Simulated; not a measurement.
```yaml
crystal:
  periodic: [false, false, false]
  atoms:
    - {symbol: Ge, position_ang: [-0.533654, -0.140653, 2.757470]}
    - {symbol: Ge, position_ang: [2.250943, -0.310258, 0.009479]}
    - {symbol: Ge, position_ang: [-0.732840, 2.550588, -0.127937]}
    - {symbol: Ge, position_ang: [-2.060491, 1.185977, 1.421891]}
    - {symbol: Ge, position_ang: [0.995885, 1.306723, -1.292943]}
    - {symbol: Ge, position_ang: [0.494612, -1.595901, 1.100758]}
    - {symbol: N, position_ang: [2.976758, -1.358472, -1.361423]}
    - {symbol: N, position_ang: [-3.170227, -0.065654, 0.647417]}
    - {symbol: N, position_ang: [0.126851, 0.037510, -2.370996]}
    - {symbol: N, position_ang: [-0.824463, -1.944412, -0.176907]}
    - {symbol: H, position_ang: [-1.268667, -0.929668, 3.856628]}
    - {symbol: H, position_ang: [0.530656, 0.746588, 3.434319]}
    - {symbol: H, position_ang: [3.765446, -0.897161, -1.817781]}
    - {symbol: H, position_ang: [3.318363, -2.260454, -1.028294]}
    - {symbol: H, position_ang: [3.302740, 0.280220, 0.985124]}
    - {symbol: H, position_ang: [-1.642748, 3.183299, -1.207982]}
    - {symbol: H, position_ang: [-0.047940, 3.727455, 0.603614]}
    - {symbol: H, position_ang: [-3.746818, 0.304549, -0.108869]}
    - {symbol: H, position_ang: [-2.608579, -0.849673, 0.284203]}
    - {symbol: H, position_ang: [-2.932649, 2.161652, 2.243178]}
    - {symbol: H, position_ang: [-0.410611, 0.443721, -3.137534]}
    - {symbol: H, position_ang: [0.821857, -0.598493, -2.772152]}
    - {symbol: H, position_ang: [1.901762, 2.256270, -2.130588]}
    - {symbol: H, position_ang: [-0.663839, -1.361275, -1.015322]}
    - {symbol: H, position_ang: [-0.807734, -2.921449, -0.471111]}
    - {symbol: H, position_ang: [0.965399, -2.951038, 1.675769]}
basis:
  gaussian: {orbitals: def2-TZVP}
magnetization: {spin_polarized: true, initial_magnetization: 2}
hamiltonian: {xc: pbe0, dispersion: d4}
scf: {omitted_lower_state_checks: [starts]}
output: {orbitals: {seedname: orbitals}}
```

```sh
$ dft run in.yaml --threads 4 --pin off --events-out ev --progress --plain --max-ram 6963MiB
```

Task: Does this run fit into the memory that it is given?

Result: No. It has 508 basis functions, and the program plans for 12 GiB where 7 GiB are given.

Run time: the PBE0-D4/def2-TZVP single point behind this (26 atoms in its input) lasted 21 s of wall time on 4 threads of Arm Neoverse V1. The host was shared, and the program was a development build.
